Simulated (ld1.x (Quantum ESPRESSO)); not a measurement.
Plane-wave convergence, PAW potential for neptunium (Np)

| Quantity | Value |
| --- | --- |
| Element | Np |
| Generator | ld1.x (Quantum ESPRESSO) 7.5 |
| Type | PAW |
| Functional | BP86 |
| Relativity | scalar-relativistic |
| Frozen core | [Xe] 4f14 5d10 |
| Valence charge | 15 |
| Reference configuration | 5f4 6s2 6p6 6d1 7s1 7p0 (charge +1) |
| Partial waves | 6s (bound): rcut 1.80, rcutus 2.20 bohr; 7s (bound): rcut 1.80, rcutus 2.20 bohr; 6p (bound): rcut 3.00, rcutus 3.20 bohr; 7p (bound, empty): rcut 3.00, rcutus 3.20 bohr; 6d (bound): rcut 3.25, rcutus 3.90 bohr; 6d channel at 0.2 Ry: rcut 3.25, rcutus 3.90 bohr; 5f (bound): rcut 1.60, rcutus 1.90 bohr; 5f channel at 3.75 Ry: rcut 1.60, rcutus 1.90 bohr |
| Local potential | all-electron potential smoothed inside 3.15 bohr (lloc = -2) |
| Core correction | Bessel-smoothed model core inside 1.45 bohr |
| Augmentation charge | BESSEL, radius 1.65 bohr |

The pseudo-atom Hamiltonian at the reference potential is diagonalised in spherical Bessel functions j_l(qr) that vanish at 20 bohr, with q² up to the cutoff. All-electron valence levels (Ry): 6s -4.1366, 7s -0.7090, 6p -2.2260, 7p -0.4031, 6d -0.5925, 5f -0.7749.

Q: How do the lowest levels (Ry) of each channel move with the cutoff, and are there ghosts?

A:

```csv
cutoff (Ry),s #1,s #2,s #3,p #1,p #2,p #3,d #1,f #1,f #2,Σ f·Δε (mRy)
8,-4.1196,-0.6903,-0.2071,-2.2255,-0.3670,-0.1250,-0.5923,-0.0856,0.0101,2813.6
12,-4.1360,-0.7048,-0.2103,-2.2259,-0.4001,-0.1348,-0.5925,-0.0859,0.0091,2762.5
18,-4.1363,-0.7087,-0.2111,-2.2260,-0.4027,-0.1355,-0.5925,-0.1933,-0.0728,2327.6
25,-4.1366,-0.7090,-0.2112,-2.2260,-0.4031,-0.1356,-0.5925,-0.6915,-0.0821,334.0
40,-4.1366,-0.7090,-0.2112,-2.2260,-0.4031,-0.1357,-0.5925,-0.7739,-0.0824,4.4
50,-4.1366,-0.7090,-0.2112,-2.2260,-0.4031,-0.1357,-0.5925,-0.7743,-0.0824,2.8
60,-4.1366,-0.7090,-0.2112,-2.2260,-0.4031,-0.1357,-0.5925,-0.7748,-0.0824,0.8
80,-4.1366,-0.7090,-0.2112,-2.2260,-0.4031,-0.1357,-0.5925,-0.7749,-0.0824,0.4
400,-4.1366,-0.7090,-0.2112,-2.2260,-0.4031,-0.1357,-0.5925,-0.7750,-0.0824,0.0
```

Result: no extra level below or beside the all-electron valence levels (s, p, d, f tested); 10 mRy is reached at 35 Ry and 1 mRy at 60 Ry.

Test run stopped at test 4 of 7 (negative rho).

Timing: the calculation behind this needed 3.4 s of wall time on one thread (processor not recorded).
